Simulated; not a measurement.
CuCp(CO) (C₆H₅CuO). The state is a singlet with charge 0. Geometry PBE-D4/def2-SVP, basis def2-TZVP.

| atom | x (Å) | y (Å) | z (Å) |
| --- | --- | --- | --- |
| Cu1 | -0.663 | 0.228 | -0.785 |
| C2 | -0.093 | 0.620 | 1.305 |
| C3 | 1.020 | 0.924 | 0.452 |
| C4 | 1.403 | -0.283 | -0.223 |
| C5 | 0.528 | -1.332 | 0.213 |
| C6 | -0.397 | -0.774 | 1.157 |
| H7 | -0.612 | 1.328 | 1.963 |
| H8 | 1.501 | 1.904 | 0.343 |
| H9 | 2.229 | -0.387 | -0.939 |
| H10 | 0.565 | -2.380 | -0.111 |
| H11 | -1.190 | -1.320 | 1.683 |
| C12 | -1.779 | 0.610 | -2.099 |
| O13 | -2.511 | 0.861 | -2.958 |

| run | HOMO (eV) | LUMO (eV) |
| --- | --- | --- |
| A | -5.49 | -2.24 |
| B | -7.98 | 2.07 |
| C | -5.40 | -2.14 |
| D | -6.36 | -1.38 |
| E | -7.50 | -0.33 |
| F | -5.61 | -2.10 |

Problem. The runs used CAM-B3LYP, HF, PBE, PBE0, r2SCAN, revPBE. Estimate which is which.

Solution. A PBE (0 % exact exchange); B HF (100 % exact exchange); C revPBE (0 % exact exchange); D PBE0 (25 % exact exchange); E CAM-B3LYP (range-separated); F r2SCAN (0 % exact exchange). Exact exchange lowers occupied and raises empty levels; among semilocal functionals meta-GGAs tend to open the gap a little, and such runs are hard to tell apart. The gap grows from 3.24 eV (PBE) to 10.05 eV (HF).

Time and hardware: 6 timed runs behind this (inputs of 13 atoms) took 10 to 20 s of wall time each (median 14 s), on 4 threads of Intel Xeon at 2.5 GHz. For example: PBE-D4/def2-TZVP single point, 10 s. Launch command: `dft run in.yaml --threads 4 --pin off --events-out ev --progress --plain --max-ram 4787MiB`. The hosts were shared, so the times are rough. The program was a development build.
